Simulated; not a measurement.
Er+, 67 electrons, occupied as [Xe] 4f12 6s1 (the NIST ground configuration). Method: scalar-relativistic Kohn-Sham, XLYP, spin-polarised, spherical densities, finite nucleus; open shells are filled with parallel spins first (spin-orbit coupling, left out, can overturn this in heavy ions); Fermi nuclear charge, rms radius 5.2516 fm; computed with a radial shooting solver on a logarithmic mesh with Libxc functionals.

Unscreened Slater integrals over Kohn-Sham orbitals (eV). They are taken over the spin-up orbitals.

integral,value
"F0(6s,6s)",6.8439
"F0(6s,4f)",8.8996
"G3(6s,4f)",0.33190
"F0(6s,5p)",8.5060
"G1(6s,5p)",0.68136
"F0(6s,5s)",8.6496
"G0(6s,5s)",0.34412
"F0(4f,4f)",31.537
"F2(4f,4f)",14.542
"F4(4f,4f)",9.0435
"F6(4f,4f)",6.4845
"F0(4f,5p)",19.712
"F2(4f,5p)",6.6629
"G2(4f,5p)",3.6279
"G4(4f,5p)",2.7383
"F0(4f,5s)",22.546
"G3(4f,5s)",4.2819
"F0(5p,5p)",16.441
"F2(5p,5p)",8.7863
"F0(5p,5s)",17.778
"G1(5p,5s)",11.739
"F0(5s,5s)",19.583

Derived for the open shells (J is the average intra-shell exchange parameter used in DFT+U). 4f: F4/F2 = 0.622, F6/F2 = 0.446, J = (286 F2 + 195 F4 + 250 F6)/6435 = 1.172 eV.

The run behind this took 0.36 s (wall time) on one thread (processor not recorded).
